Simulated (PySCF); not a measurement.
Species: quadricyclane, C₇H₈.
SMILES with atom numbers: `[CH2:1]1[C@@H:2]2[C@H:3]3[C@@H:4]2[C@H:5]2[C@@H:6]1[C@@H:7]32` (hydrogens: H8, H9 on C1; H10 on C2; H11 on C3; H12 on C4; H13 on C5; H14 on C6; H15 on C7)

Method: PBE0-D3(BJ)/def2-TZVP geometry optimisation, gas phase (PySCF).

Q: List the bond lengths, angles and torsions at this level.

A: 
```tsv
bond	length (bohr)	order
C1–C2, C1–C6	2.845	single
C2–C3 and 3 like bonds	2.847	single
C3–C4, C5–C7	2.846	single
C3–C7, C4–C5	2.907	single
C1–H8, C1–H9	2.067	single
C2–H10, C6–H14	2.046	single
C3–H11 and 3 like bonds	2.041	single
```

Bonds in one row agree within 0.02 bohr and their mean is given. Orders are formal, as drawn. A selection of angles:
```tsv
angle	degrees
C2–C1–C6	98.8
C2–C1–H8	112.3
H8–C1–H9	108.8
C1–C2–C3	110.6
C1–C2–H10	122.1
C3–C2–C4	60.0
C3–C2–H10	118.9
C2–C3–C4	60.0
C2–C3–C7	104.4
C2–C3–H11	124.6
C4–C3–C7	90.0
C4–C3–H11	129.5
C7–C3–H11	127.1
```

Torsions: C6–C1–C2–C3 32° (synclinal); C1–C2–C3–C4 -103° (anticlinal); C2–C3–C4–C5 107° (anticlinal); C3–C4–C5–C6 -59° (synclinal); C4–C5–C6–C7 82° (synclinal); C2–C1–C6–C5 32° (synclinal); C1–C2–C4–C3 103° (anticlinal); C4–C5–C7–C6 -107° (anticlinal); C2–C3–C7–C6 0° (synperiplanar).

The 5-membered ring C1–C2–C3–C7–C6 has internal angles of 98.8° to 110.6° (sum 529°, against 540° for a flat polygon); it is puckered, 0.14 Å rms from its mean plane, widest ring torsion 32°. All internal angles of the 3-membered ring C5–C6–C7 are 60.0°. All internal angles of the 4-membered ring C3–C4–C5–C7 are 90.0°; it is planar, 0.00 Å rms from its mean plane, widest ring torsion 0°. The 5-membered ring C1–C2–C4–C5–C6 has internal angles of 98.8° to 110.6° (sum 529°, against 540° for a flat polygon); it is puckered, 0.14 Å rms from its mean plane, widest ring torsion 32°. All internal angles of the 3-membered ring C2–C3–C4 are 60.0°. The C–C distances run from 1.506 Å (C1–C6, drawn single) to 1.538 Å (C4–C5, drawn single), a spread of 0.032 Å.

Point group: C2v (every atom within 0.08 Å of its image). Stationary, but not proved a minimum.

Cost: the PBE0-D3(BJ)/def2-TZVP geometry optimisation behind this (15 atoms in its input) took 6 min of wall time on one thread of Arm Neoverse V1, with a peak memory of 1.3 GiB. The host was shared, so the time is rough.
